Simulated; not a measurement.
Trial structure: C3H8Ge2, drawn as C=[C]([GeH])[GeH2][CH3].

```xyz
13

C      1.9928    -0.2671     0.4682
Ge    -2.0642     1.8851    -0.1455
C     -1.5789    -0.7139     0.8956
C     -1.0995     0.2390     0.0948
Ge     0.5677    -0.0143    -0.8299
H      2.0567     0.6254     1.1239
H      2.9563    -0.4063    -0.0636
H      1.7765    -1.1640     1.0840
H     -2.3972     2.0665    -1.6482
H     -1.0368    -1.6438     1.0348
H     -2.5186    -0.5746     1.4205
H      0.8772     1.2334    -1.6957
H      0.4680    -1.2653    -1.7390
```
Charge 0, spin multiplicity 1.

### Question
Where does a relaxation with PBE0-D3(BJ)/def2-TZVP, restricted as run take it?

### Answer
After 23 energy evaluations the energy has fallen by 8.38 kcal/mol and the intended bonds are there. The end point (Cs): minimum.

Final geometry:
Bond lengths (Å): C1–Ge5 1.956, C1–H6 1.091, C1–H7 1.091, C1–H8 1.091, Ge2–C4 1.973, Ge2–H9 1.602, C3–C4 1.340, C3–H10 1.091, C3–H11 1.091, C4–Ge5 1.948, Ge5–H12 1.542, Ge5–H13 1.542; angles (°): Ge5–C1–H6 110.6, Ge5–C1–H7 110.1, Ge5–C1–H8 110.6, H6–C1–H7 108.4, H6–C1–H8 108.8, H7–C1–H8 108.4, C4–Ge2–H9 95.2, C4–C3–H10 123.3, C4–C3–H11 121.7, H10–C3–H11 115.0, Ge2–C4–C3 114.7, Ge2–C4–Ge5 123.9, C3–C4–Ge5 121.4, C1–Ge5–C4 111.7, C1–Ge5–H12 110.2, C1–Ge5–H13 110.2, C4–Ge5–H12 108.4, C4–Ge5–H13 108.4, H12–Ge5–H13 107.9.

Another start of this set ends 21.5 kcal/mol lower at this level (bonds 2 C–C, 2 C–Ge, 6 C–H, 1 Ge–Ge, 4 Ge–H; C1). Bonds are judged by distance (1.2 times the sum of covalent radii, 1.32 for bridging hydrogen, 1.5 where pieces are held stiffly; atoms across a flat four-ring of two O, N, S or halogen bridges, and doubly bridged s-block atoms, are not joined).
